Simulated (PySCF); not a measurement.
## Correlation energy of Po (polonium, neutral)

[Xe] 4f14 5d10 6s1 6p5, high-spin 3P determinant (an excited configuration). All numbers are calculated (PySCF 2.14, scalar relativity by spin-free X2C-1e, in aug-cc-pwCVTZ-DK3 with one added diffuse shell each of s, d, f type (12s10p9d6f1g, 138 functions)). Frozen: [Xe] 4f14 5d10; 6 electrons correlated.

MP2 pair energies summed by pair of shells (mhartree):

```
 pair  energy  share (%)
6p-6p  -92.39       87.2
6s-6p  -13.51       12.8
```

Total MP2 correlation energy: -105.90 mhartree.

Same-spin part -19.46 and opposite-spin part -86.44 mhartree; SCS-MP2 scales them by 1/3 and 6/5 to -110.22 mhartree.
